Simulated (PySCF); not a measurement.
PySCF input for Si(Cl)(H)2(NHMe) (CH6ClNSi), SMILES Cl[SiH2]NC, ωB97X/def2-TZVP. Coordinates come from a B3LYP-D3(BJ)/def2-SVP optimisation. Other conformers were not sampled.

```python
import numpy as np
from pyscf import gto, scf, dft, lo
from pyscf.data import radii
from pyscf.prop.polarizability import rks as pol

mol = gto.M(
    atom='''
    Si    0.37797242   -0.76087939    0.12834908
    Cl    1.46662819    1.00916063   -0.17760746
    N    -1.27053850   -0.51531079    0.53836548
    C    -2.27661679    0.00356553   -0.37483866
    H     0.44597470   -1.50118932   -1.15600471
    H     1.02287881   -1.47668244    1.25639711
    H    -1.47942153   -0.33763591    1.51722013
    H    -2.33083224    1.10869200   -0.39138004
    H    -2.05127058   -0.32784691   -1.40121889
    H    -3.27815188   -0.38297432   -0.12210053
    ''',
    basis='def2-TZVP',
    charge=0,
    spin=0,
    max_memory=1600,
    verbose=4,
)
mf = dft.RKS(mol, xc='wb97x').density_fit(auxbasis='def2-universal-jkfit')
mf.grids.level = 3
mf.conv_tol = 1e-10
mf.max_cycle = 100
mf.kernel()
mf.analyze()

# [left out here: the lines that compute and print the populations, bond orders and multipoles]
```

Program output:

```
[...]
MO #73  energy= 1.10721776729643   occ= 0
MO #74  energy= 1.11167949618309   occ= 0
MO #75  energy= 1.13558349713112   occ= 0
MO #76  energy= 1.16200368838784   occ= 0
MO #77  energy= 1.17927032336571   occ= 0
MO #78  energy= 1.20515134645545   occ= 0
MO #79  energy= 1.29604812639368   occ= 0
MO #80  energy= 1.32306179097853   occ= 0
MO #81  energy= 1.35445653864575   occ= 0
MO #82  energy= 1.39552669506093   occ= 0
MO #83  energy= 1.41047425145715   occ= 0
MO #84  energy= 1.42997697892068   occ= 0
MO #85  energy= 1.48889846717017   occ= 0
MO #86  energy= 1.52499163133994   occ= 0
MO #87  energy= 1.56428078850514   occ= 0
MO #88  energy= 1.60523538451423   occ= 0
MO #89  energy= 1.62201564660889   occ= 0
MO #90  energy= 1.63356326407502   occ= 0
MO #91  energy= 1.64397415348626   occ= 0
MO #92  energy= 1.67965617732474   occ= 0
MO #93  energy= 1.68637363632819   occ= 0
MO #94  energy= 1.75222772907532   occ= 0
MO #95  energy= 1.77638341118584   occ= 0
MO #96  energy= 1.81559000498287   occ= 0
MO #97  energy= 1.87416679833187   occ= 0
MO #98  energy= 1.88984158391346   occ= 0
MO #99  energy= 1.934983634466     occ= 0
MO #100 energy= 1.9456842259753    occ= 0
MO #101 energy= 1.97166136136802   occ= 0
MO #102 energy= 1.98666502251633   occ= 0
MO #103 energy= 2.01137044015745   occ= 0
MO #104 energy= 2.03878928170985   occ= 0
MO #105 energy= 2.07710090473594   occ= 0
MO #106 energy= 2.0931978911559    occ= 0
MO #107 energy= 2.1057139481325    occ= 0
MO #108 energy= 2.1601706812598    occ= 0
MO #109 energy= 2.17605443153316   occ= 0
MO #110 energy= 2.19823974658074   occ= 0
MO #111 energy= 2.21618535755138   occ= 0
MO #112 energy= 2.23862820517434   occ= 0
MO #113 energy= 2.2626097692802    occ= 0
MO #114 energy= 2.28644818282423   occ= 0
MO #115 energy= 2.3209311302919    occ= 0
MO #116 energy= 2.34490188786717   occ= 0
MO #117 energy= 2.37467176141229   occ= 0
MO #118 energy= 2.38357877310505   occ= 0
MO #119 energy= 2.39128098006126   occ= 0
MO #120 energy= 2.41967340537717   occ= 0
MO #121 energy= 2.44229778696951   occ= 0
MO #122 energy= 2.44572862428409   occ= 0
MO #123 energy= 2.4692680163961    occ= 0
MO #124 energy= 2.48790148393498   occ= 0
MO #125 energy= 2.60703413642578   occ= 0
MO #126 energy= 2.61868967104078   occ= 0
MO #127 energy= 2.64010584651491   occ= 0
MO #128 energy= 2.66574479315515   occ= 0
MO #129 energy= 2.69617996245201   occ= 0
MO #130 energy= 2.71367707732945   occ= 0
MO #131 energy= 2.77638756596006   occ= 0
MO #132 energy= 2.82201888940764   occ= 0
MO #133 energy= 2.86202627836771   occ= 0
MO #134 energy= 2.94415686112651   occ= 0
MO #135 energy= 2.98134910613456   occ= 0
MO #136 energy= 3.03386122844877   occ= 0
MO #137 energy= 3.13258231971207   occ= 0
MO #138 energy= 3.2061921433536    occ= 0
MO #139 energy= 3.23307452192059   occ= 0
MO #140 energy= 3.33705352008108   occ= 0
MO #141 energy= 3.37838793957559   occ= 0
MO #142 energy= 3.38362027975609   occ= 0
MO #143 energy= 3.53078662791063   occ= 0
MO #144 energy= 3.55992462146037   occ= 0
MO #145 energy= 3.63304687323173   occ= 0
MO #146 energy= 3.6778192444396    occ= 0
MO #147 energy= 3.91497987008491   occ= 0
MO #148 energy= 4.16747822991803   occ= 0
MO #149 energy= 4.21343815279742   occ= 0
MO #150 energy= 4.32042735094118   occ= 0
MO #151 energy= 4.4108231825774    occ= 0
MO #152 energy= 4.48224357465883   occ= 0
MO #153 energy= 4.52345786222961   occ= 0
MO #154 energy= 4.83876659822085   occ= 0
MO #155 energy= 4.96565722936808   occ= 0
MO #156 energy= 4.98890251004628   occ= 0
MO #157 energy= 5.04385091498201   occ= 0
MO #158 energy= 5.16878504963256   occ= 0
MO #159 energy= 5.2462090388707    occ= 0
MO #160 energy= 5.37100391050966   occ= 0
MO #161 energy= 5.42442625101865   occ= 0
MO #162 energy= 5.7308198309168    occ= 0
MO #163 energy= 6.31296944241771   occ= 0
MO #164 energy= 6.32945816396932   occ= 0
MO #165 energy= 6.72076318540474   occ= 0
MO #166 energy= 10.8488329951405   occ= 0
MO #167 energy= 10.8620016211951   occ= 0
MO #168 energy= 10.9200040625968   occ= 0
MO #169 energy= 11.4649192049484   occ= 0
MO #170 energy= 22.3603032121935   occ= 0
MO #171 energy= 24.9656161267429   occ= 0
MO #172 energy= 32.0802205796254   occ= 0
 ** Mulliken pop on meta-lowdin orthogonal AOs  **
 ** Mulliken pop  **
pop of  0 Si 1s           1.99999
pop of  0 Si 2s           1.99970
pop of  0 Si 3s           0.99921
pop of  0 Si 4s           0.00523
pop of  0 Si 5s           0.00024
pop of  0 Si 2px          1.99986
pop of  0 Si 2py          1.99986
pop of  0 Si 2pz          1.99987
pop of  0 Si 3px          0.58793
pop of  0 Si 3py          0.64980
pop of  0 Si 3pz          0.83835
pop of  0 Si 4px          0.01153
pop of  0 Si 4py          0.01365
pop of  0 Si 4pz          0.01033
pop of  0 Si 5px          0.00164
pop of  0 Si 5py          0.00047
pop of  0 Si 5pz          0.00063
pop of  0 Si 6px          0.00015
pop of  0 Si 6py          0.00004
pop of  0 Si 6pz          0.00006
pop of  0 Si 3dxy         0.02114
pop of  0 Si 3dyz         0.01400
pop of  0 Si 3dz^2        0.00848
pop of  0 Si 3dxz         0.00588
pop of  0 Si 3dx2-y2      0.01042
pop of  0 Si 4dxy         0.00234
pop of  0 Si 4dyz         0.00217
pop of  0 Si 4dz^2        0.00186
pop of  0 Si 4dxz         0.00177
pop of  0 Si 4dx2-y2      0.00163
pop of  0 Si 4f-3         0.00097
pop of  0 Si 4f-2         0.00056
pop of  0 Si 4f-1         0.00122
pop of  0 Si 4f+0         0.00027
pop of  0 Si 4f+1         0.00028
pop of  0 Si 4f+2         0.00047
pop of  0 Si 4f+3         0.00119
pop of  1 Cl 1s           1.99999
pop of  1 Cl 2s           1.99974
pop of  1 Cl 3s           1.86334
pop of  1 Cl 4s           0.00184
pop of  1 Cl 5s           0.00020
pop of  1 Cl 2px          1.99993
pop of  1 Cl 2py          1.99992
pop of  1 Cl 2pz          1.99993
pop of  1 Cl 3px          1.83948
pop of  1 Cl 3py          1.68367
pop of  1 Cl 3pz          1.93768
pop of  1 Cl 4px          0.00131
pop of  1 Cl 4py          0.00177
pop of  1 Cl 4pz          0.00168
pop of  1 Cl 5px          0.00037
pop of  1 Cl 5py          0.00073
pop of  1 Cl 5pz          0.00013
pop of  1 Cl 6px          0.00013
pop of  1 Cl 6py          0.00014
pop of  1 Cl 6pz          0.00012
pop of  1 Cl 3dxy         0.00768
pop of  1 Cl 3dyz         0.00244
pop of  1 Cl 3dz^2        0.00293
pop of  1 Cl 3dxz         0.00108
pop of  1 Cl 3dx2-y2      0.00452
pop of  1 Cl 4dxy         0.00045
pop of  1 Cl 4dyz         0.00022
pop of  1 Cl 4dz^2        0.00020
pop of  1 Cl 4dxz         0.00016
pop of  1 Cl 4dx2-y2      0.00046
pop of  1 Cl 4f-3         0.00028
pop of  1 Cl 4f-2         0.00019
pop of  1 Cl 4f-1         0.00025
pop of  1 Cl 4f+0         0.00013
pop of  1 Cl 4f+1         0.00010
pop of  1 Cl 4f+2         0.00007
pop of  1 Cl 4f+3         0.00061
pop of  2 N 1s            1.99993
pop of  2 N 2s            1.29101
pop of  2 N 3s            0.00189
pop of  2 N 4s            0.00182
pop of  2 N 5s            0.00013
pop of  2 N 2px           1.33249
pop of  2 N 2py           1.70473
pop of  2 N 2pz           1.21155
pop of  2 N 3px           0.00330
pop of  2 N 3py           0.01947
pop of  2 N 3pz           0.00129
pop of  2 N 4px           0.00164
pop of  2 N 4py           0.00035
pop of  2 N 4pz           0.00057
pop of  2 N 3dxy          0.00138
pop of  2 N 3dyz          0.00085
pop of  2 N 3dz^2         0.00146
pop of  2 N 3dxz          0.00057
pop of  2 N 3dx2-y2       0.00233
pop of  2 N 4dxy          0.00029
pop of  2 N 4dyz          0.00006
pop of  2 N 4dz^2         0.00015
pop of  2 N 4dxz          0.00029
pop of  2 N 4dx2-y2       0.00043
pop of  2 N 4f-3          0.00038
pop of  2 N 4f-2          0.00011
pop of  2 N 4f-1          0.00018
pop of  2 N 4f+0          0.00041
pop of  2 N 4f+1          0.00021
pop of  2 N 4f+2          0.00023
pop of  2 N 4f+3          0.00044
pop of  3 C 1s            1.99991
pop of  3 C 2s            1.01472
pop of  3 C 3s            0.00220
pop of  3 C 4s            0.00086
pop of  3 C 5s            0.00005
pop of  3 C 2px           1.02666
pop of  3 C 2py           1.10717
pop of  3 C 2pz           1.04241
pop of  3 C 3px           0.00296
pop of  3 C 3py           0.00317
pop of  3 C 3pz           0.00308
pop of  3 C 4px           0.00044
pop of  3 C 4py           0.00020
pop of  3 C 4pz           0.00031
pop of  3 C 3dxy          0.00152
pop of  3 C 3dyz          0.00160
pop of  3 C 3dz^2         0.00123
pop of  3 C 3dxz          0.00162
pop of  3 C 3dx2-y2       0.00236
pop of  3 C 4dxy          0.00005
pop of  3 C 4dyz          0.00009
pop of  3 C 4dz^2         0.00027
pop of  3 C 4dxz          0.00013
pop of  3 C 4dx2-y2       0.00014
pop of  3 C 4f-3          0.00073
pop of  3 C 4f-2          0.00002
pop of  3 C 4f-1          0.00039
pop of  3 C 4f+0          0.00029
pop of  3 C 4f+1          0.00032
pop of  3 C 4f+2          0.00013
pop of  3 C 4f+3          0.00005
pop of  4 H 1s            1.10323
pop of  4 H 2s            0.00323
pop of  4 H 3s            0.00097
pop of  4 H 2px           0.00017
pop of  4 H 2py           0.00119
pop of  4 H 2pz           0.00401
pop of  5 H 1s            1.09801
pop of  5 H 2s            0.00348
pop of  5 H 3s            0.00077
pop of  5 H 2px           0.00110
pop of  5 H 2py           0.00109
pop of  5 H 2pz           0.00299
pop of  6 H 1s            0.75636
pop of  6 H 2s            0.00508
pop of  6 H 3s            0.00372
pop of  6 H 2px           0.00032
pop of  6 H 2py           0.00145
pop of  6 H 2pz           0.00067
pop of  7 H 1s            0.89003
pop of  7 H 2s            0.00399
pop of  7 H 3s            0.00233
pop of  7 H 2px           0.00008
pop of  7 H 2py           0.00097
pop of  7 H 2pz           0.00010
pop of  8 H 1s            0.87869
pop of  8 H 2s            0.00398
pop of  8 H 3s            0.00222
pop of  8 H 2px           0.00007
pop of  8 H 2py           0.00011
pop of  8 H 2pz           0.00084
pop of  9 H 1s            0.87911
pop of  9 H 2s            0.00426
pop of  9 H 3s            0.00227
pop of  9 H 2px           0.00071
pop of  9 H 2py           0.00014
pop of  9 H 2pz           0.00016
 [note: PySCF takes these on meta-Lowdin orbitals]
 ** Mulliken atomic charges  **
charge of    0Si =      0.80680
charge of    1Cl =     -0.35386
charge of    2N =     -0.57995
charge of    3C =     -0.21507
charge of    4H =     -0.11280
charge of    5H =     -0.10743
charge of    6H =      0.23238
charge of    7H =      0.10249
charge of    8H =      0.11409
charge of    9H =      0.11334
Dipole moment(X, Y, Z, Debye): -2.01286, -0.67784,  0.63337
Mulliken charges [ 0.4397 -0.2755 -0.4499 -0.2473 -0.0302 -0.032   0.2243  0.1257  0.122
  0.1232] spin [0. 0. 0. 0. 0. 0. 0. 0. 0. 0.]
lowdin charges [-0.089   0.1461 -0.1379 -0.3503 -0.0395 -0.0409  0.1739  0.1075  0.1181
  0.1118] spin [0. 0. 0. 0. 0. 0. 0. 0. 0. 0.]
meta_lowdin charges [ 0.8068 -0.3539 -0.58   -0.2151 -0.1128 -0.1074  0.2324  0.1025  0.1141
  0.1133] spin [0. 0. 0. 0. 0. 0. 0. 0. 0. 0.]
IAO charges [ 0.9611 -0.3769 -0.6874 -0.2869 -0.1472 -0.1408  0.265   0.1286  0.1425
  0.1419] spin [0. 0. 0. 0. 0. 0. 0. 0. 0. 0.]
bond order Si1-Cl2: Mayer 1.109, Wiberg (Lowdin) 1.752
bond order Si1-N3: Mayer 1.199, Wiberg (Lowdin) 1.493
bond order Si1-C4: Mayer 0.034, Wiberg (Lowdin) 0.192
bond order N3-C4: Mayer 0.945, Wiberg (Lowdin) 1.406
bond order Si1-H5: Mayer 0.954, Wiberg (Lowdin) 0.940
bond order Si1-H6: Mayer 0.957, Wiberg (Lowdin) 0.942
bond order N3-H7: Mayer 0.914, Wiberg (Lowdin) 0.890
bond order C4-H8: Mayer 0.975, Wiberg (Lowdin) 0.933
bond order C4-H9: Mayer 0.975, Wiberg (Lowdin) 0.918
bond order C4-H10: Mayer 0.974, Wiberg (Lowdin) 0.929
dipole / D [-2.0129 -0.6778  0.6334] traceless quadrupole (Buckingham) / D A [[ 0.8591 -3.4007 -0.7117]
 [-3.4007 -3.2076  0.4521]
 [-0.7117  0.4521  2.3484]]
ESP charges [ 0.2154 -0.1766 -0.4789 -0.244   0.0037 -0.0215  0.3414  0.1142  0.1442
  0.1021]
Isotropic polarizability 56.3238090225
Polarizability anisotropy 11.4451534481
 [note: both in bohr^3. PySCF takes this anisotropy from the diagonal elements alone, so it depends on the orientation of the molecule. The off-diagonal elements (xy 3.32, xz 0.45, yz -1.93) are left out, and the rotationally invariant anisotropy is larger]
```

The run converged.

Cost: around 60 core-seconds (rough).
